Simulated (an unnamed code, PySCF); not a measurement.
Energy difference R1 → P1, each structure at its B3LYP-D3(BJ)/def2-TZVP stationary point, reached from a drawn start; harmonic modes at that level show minima.
R1, C4H5 (SMILES [CH]=CC=C) (charge 0, multiplicity 2):
| atom | x (Å) | y (Å) | z (Å) |
|---|---|---|---|
| C | -1.8600 | -0.8237 | -0.2666 |
| C | -0.5843 | -0.5289 | -0.3582 |
| C | 0.1155 | 0.4686 | 0.4412 |
| C | 1.4151 | 0.7381 | 0.3158 |
| H | -2.5621 | -1.4947 | -0.7335 |
| H | 0.0251 | -1.0671 | -1.0921 |
| H | -0.4823 | 1.0047 | 1.1701 |
| H | 2.0340 | 0.2164 | -0.4049 |
| H | 1.8989 | 1.4866 | 0.9283 |
P1, C4H5 (SMILES [CH2]C#CC) (charge 0, multiplicity 2):
```xyz
9

C      1.729     0.106     0.474
C      0.336     0.020     0.082
C     -0.843    -0.052    -0.236
C     -2.158    -0.132    -0.593
H      2.275    -0.799     0.196
H      1.826     0.230     1.557
H      2.222     0.958    -0.001
H     -2.716     0.753    -0.867
H     -2.673    -1.084    -0.612
```

P less R. No zero-point or thermal terms; open shells are unrestricted. One arrangement of each flexible species, with no search for the lowest.

Cores are frozen in the correlated methods. CBS: X⁻³ extrapolation of the correlation energy, Hartree–Fock from the larger set.

Programs: unnamed code (Gaussian orbitals); PySCF for the D3/D4 terms. No computed number here is a measurement.

PBE/def2-TZVPP gives -14.59 kcal/mol for the reaction energy.

Problem. Where do these levels fall relative to PBE: PBE-D3(BJ)/def2-TZVPP, r2SCAN/def2-TZVPP, B3LYP/def2-TZVPP, wB97M-V/def2-TZVPP, B2PLYP/def2-TZVPP, MP2/CBS(cc-pVTZ, cc-pVQZ), MP2/CBS(cc-pVTZ, cc-pVQZ) + ΔCCSD(T)/cc-pVTZ.

Solution. PBE-D3(BJ)/def2-TZVPP 0.44; r2SCAN/def2-TZVPP 0.59; B3LYP/def2-TZVPP 0.28; wB97M-V/def2-TZVPP 0.79; B2PLYP/def2-TZVPP 0.42; MP2/CBS(cc-pVTZ, cc-pVQZ) -7.25; MP2/CBS(cc-pVTZ, cc-pVQZ) + ΔCCSD(T)/cc-pVTZ 1.56 kcal/mol. 6 of 7 lie above PBE; the widest gap is to MP2/CBS(cc-pVTZ, cc-pVQZ).

Doubts at one or more of the structures used: a spin-contaminated determinant (MP2/CBS(cc-pVTZ, cc-pVQZ), MP2/CBS(cc-pVTZ, cc-pVQZ) + ΔCCSD(T)/cc-pVTZ).

The unnamed code is a quantum-chemistry and plane-wave program.
